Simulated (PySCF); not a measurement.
Identify the unknown among the candidates.

All candidates are C5H9ClOSi2.

* Dipole: 2.65 D [PBE0/pcSseg-1]
* NMR, other nuclei: isotropic shieldings of nuclei other than C and H, by class: 256 (1 O), 341 (1 Si), 356 (1 Si), 905 (1 Cl) ppm [GIAO PBE0/pcSseg-1]
* Rotational structure: rotational constants A, B, C: 1.220, 0.681, 0.467 GHz [GFN2-xTB]
* 1H NMR: chemical shifts (computed TMS as zero) by class: 5.29 (1 H), 5.14 (1 H), 5.10 (1 H), 2.16 (1 H), 1.99 (3 H), 1.67 (1 H), 1.32 (1 H) ppm [GIAO PBE0/pcSseg-1]
* 13C NMR: chemical shifts (computed TMS as zero) by class: 84.7 (1 C), 83.3 (1 C), 21.9 (1 C), 21.5 (1 C), 4.9 (1 C) ppm [GIAO PBE0/pcSseg-1]

Electronic properties: PySCF, gas phase, density fitting. Levels stand in brackets. One conformer (not necessarily the lowest) at the GFN2-xTB geometry, without solvent, vibrations or thermal averaging. GFN2-xTB frequencies show an imaginary mode (40i cm⁻¹), so this geometry is no minimum at that level. NMR classes are plain means over equivalent atoms (diastereotopic ones count apart unless rotation or inversion swaps them), as if these changed places fast.

Task: Which candidate is it?
A. `O[Si@H]1C=C[Si@@H](CCl)C=C1`
B. `CC#C[C@@H]1C[SiH2]O[Si@H]1Cl`
C. `[SiH3]OC1=C(Cl)C=C[SiH2]C1`
D. `C=CC[Si@@H]1C(=O)[SiH2][C@@H]1Cl`

Result: B. It is `CC#C[C@@H]1C[SiH2]O[Si@H]1Cl`. Numbering: `[CH3:1][C:2]#[C:3][C@@H:4]1[CH2:5][SiH2:6][O:7][Si@H:8]1[Cl:9]`. Its formula, C5H9ClOSi2, gives 3 degrees of unsaturation: 1 ring and 2 π bonds in the structure found. 5 carbons fall into 5 classes; from least to most shielded: alkyne carbon [C3] (84.7 ppm), alkyne carbon [C2] (83.3 ppm), ring sp3 carbon bound to silicon [C5] (21.9 ppm), ring sp3 carbon bound to silicon [C4] (21.5 ppm), propargylic carbon [C1] (4.9 ppm). Hydrogen classes from least to most shielded: 1 H on a chlorine-bound silicon, Si8 (5.29 ppm), 1 H on an oxygen-bound silicon, Si6 (5.14 ppm), 1 H on an oxygen-bound silicon, Si6 (5.10 ppm), 1 H on an sp3 carbon bound to silicon, C4 (2.16 ppm), 3 H on a propargylic carbon, C1 (1.99 ppm), 1 H on an sp3 carbon bound to silicon, C5 (1.67 ppm), 1 H on an sp3 carbon bound to silicon, C5 (1.32 ppm). The other shieldings belong to: 256 ppm, siloxane oxygen [O7]; 341 ppm, chlorine-bound silicon [Si8]; 356 ppm, oxygen-bound silicon [Si6]; 905 ppm, silicon-bound chlorine [Cl9]. The optimised geometry has point group C1 and is an asymmetric top.

The others, at the same levels:
- `C=CC[Si@@H]1C(=O)[SiH2][C@@H]1Cl` fails: its computed 13C shifts are 319.0 (1 C), 140.0 (1 C), 122.8 (1 C), 29.1 (1 C), 22.4 (1 C) ppm, 1H shifts are 6.54 (1 H), 5.42 (1 H), 5.38 (1 H), 5.07 (1 H), 5.06 (1 H), 4.83 (1 H), 4.03 (1 H), 2.74 (1 H), 1.83 (1 H) ppm and smallest rotational constant is 0.504 GHz (against 0.467 GHz).
- `[SiH3]OC1=C(Cl)C=C[SiH2]C1` fails: its computed 13C shifts are 156.3 (1 C), 155.5 (1 C), 118.1 (1 C), 114.5 (1 C), 17.1 (1 C) ppm, 1H shifts are 6.93 (1 H), 5.61 (1 H), 5.40 (3 H), 4.57 (2 H), 2.03 (2 H) ppm and rotational constant A is 1.737 GHz (against 1.220 GHz).
- `O[Si@H]1C=C[Si@@H](CCl)C=C1` fails: it has 3 carbon classes against 5; its computed 13C shifts are 165.2 (2 C), 151.0 (2 C), 32.4 (1 C) ppm, 1H shifts are 7.71 (2 H), 7.25 (2 H), 4.91 (1 H), 4.67 (1 H), 3.03 (2 H), 1.86 (1 H) ppm and rotational constant A is 1.274 GHz (against 1.220 GHz).

Each candidate is one conformer, not necessarily the lowest. Dipoles, sizes and rotational constants follow the conformer. The torsions of the flexible species, by atom-mapped SMILES:
- `[CH2:1]=[CH:2][CH2:3][Si@@H:4]1[C:5](=[O:6])[SiH2:7][C@@H:8]1[Cl:9]`: C1–C2–C3–Si4 105°, C2–C3–Si4–C5 173°
- `[SiH3:1][O:2][C:3]1=[C:4]([Cl:5])[CH:6]=[CH:7][SiH2:8][CH2:9]1`: Si1–O2–C3–C4 1°
- `[OH:1][Si@H:2]1[CH:3]=[CH:4][Si@@H:5]([CH2:6][Cl:7])[CH:8]=[CH:9]1`: C4–Si5–C6–Cl7 59°, H–O1–Si2–C3 -60°

The conformers of `CC#C[C@@H]1C[SiH2]O[Si@H]1Cl` aren't listed.

Cost: 4 timed runs behind this (PBE0/pcSseg-1 NMR shielding; inputs of 18 atoms) took 63 s to 2.2 min of wall time each, on one thread of various Arm Neoverse and Intel Xeon processors. The hosts were shared with other jobs, which can slow a run.
